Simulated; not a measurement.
Reactions of C₁₀H₂₀ (`CCCCCC1CCCC1`).

Gas-phase electronic energies from the program, PBE0-D4/def2-TZVP geometries. CBS: MP2 limit from def2 TZ/QZ plus the TZ coupled-cluster correction, frozen cores. This one scheme is used for every species. DFT in def2-TZVPP. For Br outer-core shells are correlated without core-valence functions, which leaves a few kJ/mol of doubt a bond. Scalar relativity is left out up to krypton. One conformer a species, not always the lowest.

| reaction | CCSD(T)/CBS(def2) (kJ/mol) |
| --- | --- |
| `CCCCCC1CCCC1` + `C=CCCCCC` → `C=CCCCCCCCCCC` + `C1CCCC1` | ? |
| `CCCCCC1CCCC1` + H₂O → `CCCCO` + `CC1CCCC1` | 46 |
| `CCCCCC1CCCC1` + HBr → `BrC1CCCC1` + `CCCCC` | 3 |
| `CCCCCC1CCCC1` + `CCO` → `CCCCCCCO` + `C1CCCC1` | 8 |
| `CCCCCC1CCCC1` + H₂ → `C1CCCC1` + `CCCCC` | -52 |

Task: Fill in the missing values. (Estimate.)

Result: Computed: `CCCCCC1CCCC1` + `C=CCCCCC` → `C=CCCCCCCCCCC` + `C1CCCC1`: +9.3 kJ/mol.

Largest T1 diagnostic: 0.009, for `C=CCCCCC`.

Wall times of runs on species here: PBE0-D4/def2-TZVP vibrational analysis (7 runs), 0.15 s to 3.7 min each. They ran on 2 to 4 threads of AMD EPYC 7R13 or Arm Neoverse V1 (where recorded), plus one NVIDIA H100 GPU for one of the runs. Some shared hosts and GPUs; development build.
